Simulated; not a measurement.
Sr+, 37 electrons, occupied as [Kr] 5s(up 1, down 0). Calculated with a radial shooting solver on a logarithmic mesh with Libxc functionals: scalar-relativistic Kohn-Sham, PBE, spin-polarised, spherical densities, finite nucleus; Fermi nuclear charge, rms radius 4.224 fm.

Normalised radial functions P(r) = r R(r), r in bohr:

```
   r/bohr * 3d up, o 4s up, + 5s up (the largest magnitude, 1.42, reaches the edge; | marks zero, & curves that meet)
 0.002027                             &o
 0.002725                             &o
 0.003635                             *&
 0.004848                             *+o
 0.006518                             *+o
 0.008693                             *+ o
  0.01159                             *+ o
  0.01559                             *+  o
  0.02079                             *+  o
  0.02773                             *+ o
  0.03728                             |&o
  0.04973                             &*
  0.06632                          o +|  *
  0.08917                        o  + |    *
   0.1189                       o   + |        *
   0.1586                         o  +|             *
   0.2133                             +o                  *
   0.2844                             | +    o                 *
   0.3794                             |  +      o                *
   0.5101                             |+   o                  *
   0.6803                        o  + |                 *
   0.9074              o         +    |          *
     1.21          o             +    |    *
    1.627              o              +*
     2.17                     o       *     +
    2.894                          o  *         +
    3.891                            o*          +
     5.19                             &      +
    6.923                             &  +
    9.307                             &+
    12.41                             &
```

3d up: eigenvalue -134.40 eV, 0 radial nodes, <r> = 0.498 bohr, 90 % of the charge inside 0.808 bohr. 4s up: eigenvalue -47.244 eV, 3 radial nodes at r = 0.0499, 0.203, 0.593 bohr, <r> = 1.36 bohr, 90 % of the charge inside 1.99 bohr. 5s up: eigenvalue -8.677 eV, 4 radial nodes at r = 0.0499, 0.202, 0.578, 1.64 bohr, <r> = 3.87 bohr, 90 % of the charge inside 5.63 bohr.

The run behind this needed 0.23 s of wall time on one thread (processor not recorded).
